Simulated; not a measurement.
WO2(CH3)2 (C₂H₆O₂W), relaxed as a singlet with RKS PBE0-D4/def2-SVP, starting from the GFN2-xTB geometry. Force threshold 0.02 eV/Å.

In the def2 sets W takes a core potential; there is no spin–orbit coupling. The relaxation made no stability test and no search for a lower SCF solution.

Start:

```xyz
11

W     0.318   -0.911    0.214
O     0.718   -1.305    1.804
O     0.442   -2.056   -1.017
C     1.528    0.845   -0.376
H     2.619    0.678   -0.346
H     1.357    1.722    0.282
H     1.323    1.195   -1.407
C    -1.765   -0.158    0.215
H    -2.050    0.310   -0.750
H    -1.956    0.610    0.990
H    -2.534   -0.931    0.390
```

```
step  energy (eV)  largest force component (eV/Å)  SCF passes
   1   -8081.9047                           4.633          18
   2   -8082.3499                           1.436          27
   3   -8082.3892                           0.203          21
   4   -8082.3924                           0.058          22
   5   -8082.3933                           0.007          22
   6   -8082.3936                           0.009          22
```

Force components are those of the run's own axes.

End:

```xyz
11

W     0.251   -0.726    0.169
O     0.683   -1.276    1.721
O     0.443   -1.982   -0.965
C     1.540    0.854   -0.363
H     2.598    0.548   -0.361
H     1.423    1.684    0.356
H     1.290    1.213   -1.377
C    -1.779   -0.161    0.203
H    -2.076    0.209   -0.795
H    -1.931    0.638    0.949
H    -2.442   -1.003    0.464
```

By distances, no bond broke or formed. The bond that changes most is W1–C8, from 2.21 to 2.11 Å (atoms count from 1).

The force fell under the threshold at step 5, but the optimiser went on. No frequencies were taken in this run, so the end may be a saddle point.

Hardware: 4 threads of Intel Xeon 6975P-C on a shared host. Wall time 6.5 s.
